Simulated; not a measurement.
Db12+, configuration [Rn] 5f7 (the NIST ground configuration).

Calculated with a radial shooting solver on a logarithmic mesh with Libxc functionals: Dirac Kohn-Sham, PBEsol, spin-unpolarised, spherical densities, finite nucleus; open shells fill j = l - 1/2 first; Fermi nuclear charge, rms radius 5.96 fm (estimated from 0.836 A^(1/3) + 0.57 fm).

Energy parts (hartree):
total: -39666.4122
kinetic: 53068.0726
electron-nucleus: -105786.3543
Hartree: 13649.8949
exchange-correlation: -598.0253

Orbitals (lengths in bohr, moments of r in powers of bohr; r(max) is where P^2 peaks):
orbital  occ.  eigenvalue (hartree)      <r^2>    r(max)      <r>  <1/r>
1s1/2       2             -5926.166  0.0001760  0.006221  0.01107  159.1
2s1/2       2             -1174.625   0.002530   0.03912  0.04549  41.66
2p1/2       2             -1140.870   0.001674   0.02654  0.03593  41.89
2p3/2       4             -862.8078   0.002826   0.03735  0.04810  26.61
3s1/2       2             -315.1225    0.01653    0.1116   0.1195  14.85
3p1/2       2             -299.0323    0.01458    0.1022   0.1111  14.81
3p3/2       4             -232.8027    0.02056    0.1233   0.1328  10.74
3d3/2       4             -207.5446    0.01517   0.09371   0.1136  10.65
3d5/2       6             -195.3535    0.01671   0.09905   0.1197  9.960
4s1/2       2             -92.67040    0.07474    0.2470   0.2569  6.361
4p1/2       2             -85.00790    0.07311    0.2416   0.2530  6.267
4p3/2       4             -66.60463    0.09792    0.2809   0.2935  4.876
4d3/2       4             -54.58163    0.09414    0.2670   0.2859  4.708
4d5/2       6             -51.41761     0.1015    0.2775   0.2971  4.463
4f5/2       6             -35.60004    0.08918    0.2291   0.2775  4.240
4f7/2       8             -34.69423    0.09245    0.2336   0.2828  4.149
5s1/2       2             -28.62501     0.2944    0.4963   0.5130  2.933
5p1/2       2             -25.32396     0.3087    0.5034   0.5242  2.829
5p3/2       4             -20.22417     0.4076    0.5780   0.6030  2.301
5d3/2       4             -15.34538     0.4662    0.6024   0.6421  2.107
5d5/2       6             -14.57173     0.5008    0.6241   0.6658  2.012
6s1/2       2             -10.41582      1.136    0.9749    1.012  1.378
6p1/2       2              -9.18689      1.267     1.022    1.068  1.293
5f5/2       6              -8.85029     0.6840    0.6831   0.7714  1.674
5f7/2       1              -8.68880     0.7071    0.6946   0.7846  1.641
6p3/2       4              -7.89120      1.637     1.169    1.215  1.094

The highest occupied level is 6p3/2 at -214.73 eV. The electron density at the nucleus is 1.875e+07 e/bohr^3.

Timing: the calculation behind this needed 0.18 s (wall time) on one thread (processor not recorded).
